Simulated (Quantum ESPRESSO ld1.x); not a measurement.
Species: Al4+. Configuration: [He] 2s1.75 2p5 3d0.25 (fractional occupations, a model configuration).

Method: non-relativistic Kohn-Sham, LDA (Slater exchange, Perdew-Wang correlation), spin-polarised, spherical densities, point nucleus; open shells are filled with parallel spins first; computed with ld1.x of Quantum ESPRESSO 7.5.

Energy parts (hartree):
| part | energy |
|---|---|
| total | -233.5829 |
| kinetic | 233.0603 |
| electron-nucleus | -534.8163 |
| Hartree | 83.5585 |
| exchange-correlation | -15.3854 |

Orbitals (lengths in bohr, moments of r in powers of bohr; r(max) is where P^2 peaks):
1s up: occ. 1; eigenvalue (hartree) -58.3719; r(max) 0.07895; <1/r> 12.54; <r> 0.1209
1s down: occ. 1; eigenvalue (hartree) -58.2911; r(max) 0.07893; <1/r> 12.54; <r> 0.1208
2s up: occ. 1; eigenvalue (hartree) -6.67299; r(max) 0.4882; <1/r> 2.430; <r> 0.6021
2s down: occ. 0.75; eigenvalue (hartree) -6.53575; r(max) 0.4899; <1/r> 2.414; <r> 0.6056
2p up: occ. 3; eigenvalue (hartree) -5.34902; r(max) 0.4120; <1/r> 2.340; <r> 0.5588
2p down: occ. 2; eigenvalue (hartree) -5.20220; r(max) 0.4140; <1/r> 2.325; <r> 0.5638
3d up: occ. 0.25; eigenvalue (hartree) -1.15729; r(max) 1.733; <1/r> 0.5835; <r> 2.056
3d down: occ. 0; eigenvalue (hartree) -1.11320; r(max) 1.755; <1/r> 0.5732; <r> 2.095

The highest occupied level is 3d up at -31.492 eV. Virial ratio -V/T = 2.00224. Summed over all electrons, <r^2> = 3.989 bohr^2, which gives a Langevin (diamagnetic) susceptibility term of -3.16 x 10^-6 cm^3/mol. Spin moment in Bohr magnetons: 1.5.

The calculation behind this took 0.63 s (wall time) on one thread of Intel Xeon at 2.6 GHz. The host was shared with other jobs, which can slow a run.
